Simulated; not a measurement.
Reactions of `CB[SiH2][SiH2][AlH2]`.

Gas-phase electronic energies from the program, PBE0-D4/def2-TZVP geometries. CBS: MP2 limit from def2 TZ/QZ plus the TZ coupled-cluster correction, frozen cores. This one scheme is used for every species. DFT in def2-TZVPP. For Ge outer-core shells are correlated without core-valence functions, which leaves a few kJ/mol of doubt a bond. Scalar relativity is left out up to krypton. Each species was taken in one conformer, which may not be the lowest.

```
                                                                    reaction  B2PLYP (kcal/mol)  ωB97M-V (kcal/mol)
                 `CB[SiH2][SiH2][AlH2]` + H₂O → `CBO` + `[AlH2][SiH2][SiH3]`              -41.2               -38.1
                 `CB[SiH2][SiH2][AlH2]` + NH₃ → `N[SiH2][AlH2]` + `CB[SiH3]`               -5.1                -2.6
`CB[SiH2][SiH2][AlH2]` + `[SH][GeH3]` → `CB[S][GeH3]` + `[AlH2][SiH2][SiH3]`              -27.6               -24.9
   `CB[SiH2][SiH2][AlH2]` + `BC[SiH3]` → `[AlH2][SiH2]BC[SiH3]` + `CB[SiH3]`                4.4                 6.3
                 `CB[SiH2][SiH2][AlH2]` + H₂S → `[AlH2][SiH2]S` + `CB[SiH3]`               -9.9                -7.7
```

(1) Give the CCSD(T)/CBS values in the same order. (Estimate.)

Largest T1 diagnostic: 0.014, for `[AlH2][SiH2]BC[SiH3]`.

## Answers

(1) The calculation gave: -36.2, -1.5, -25.3, 6.1, -7.2 kcal/mol.

Wall-clock times of runs on species here (3 to 15 atoms): PBE0-D4/def2-TZVPP single point (13 runs), 0.2 to 6 s each; PBE0-D4/def2-TZVP vibrational analysis (11 runs), 0.8 s to 5.3 min each. They ran on 2 to 4 threads of various AMD EPYC, Arm Neoverse and Intel Xeon processors (where recorded). Some hosts were shared with other jobs. The program was a development build.
